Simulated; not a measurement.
Ag(CO)(vinyl) (C3H3AgO), relaxed as a singlet with RKS r2SCAN-D4/def2-SVP, starting from the GFN2-xTB geometry. Force threshold 0.02 eV/Å.

In the def2 sets Ag takes a core potential; there is no spin–orbit coupling.

Start:

Cartesian coordinates in Å:
```
Ag -0.631 0.430 1.287
C -0.319 -0.323 3.139
O 0.351 -1.184 3.481
C 0.030 -0.093 -0.667
C 0.027 0.568 -1.823
H 0.480 -1.098 -0.744
H -0.373 1.565 -1.941
H 0.435 0.134 -2.731
```

| step | energy (eV) | largest force component (eV/Å) | SCF passes |
| --- | --- | --- | --- |
| 1 | -9198.5484 | 0.891 | 30 |
| 2 | -9198.6738 | 1.946 | 39 |
| 3 | -9198.7395 | 2.102 | 39 |
| 4 | -9198.8203 | 1.170 | 39 |
| 5 | -9198.8566 | 0.729 | 39 |
| 6 | -9198.9071 | 0.414 | 37 |
| 7 | -9198.9369 | 0.986 | 37 |
| 8 | -9198.9521 | 0.276 | 37 |
| 9 | -9198.9544 | 0.203 | 33 |
| 10 | -9198.9564 | 0.152 | 32 |
| 11 (rejected) | -9198.9551 | 0.548 | 34 |
| 12 | -9198.9568 | 0.017 | 35 |
| 13 | -9198.9569 | 0.083 | 31 |
| 14 | -9198.9570 | 0.020 | 34 |
| 15 | -9198.9570 | 0.008 | 34 |

Force components are those of the run's own axes.

End:

```xyz
8

Ag    0.0155   -0.4066    1.0883
C    -0.1755   -0.3872    3.0876
O    -0.2834   -0.3536    4.2168
C     0.2114   -0.3992   -0.9482
C    -0.0332    0.6500   -1.7569
H     0.5441   -1.3191   -1.4572
H    -0.3703    1.6248   -1.3812
H     0.0915    0.5909   -2.8493
```

By distances, no bond broke or formed. The bond that changes most is Ag1–C4, from 2.13 to 2.05 Å (atoms count from 1).

The force fell under the threshold at step 12, but the optimiser went on. No frequencies were taken in this run, so the end may be a saddle point.

Run time 25 s (4 threads of Arm Neoverse V2 on a shared host).
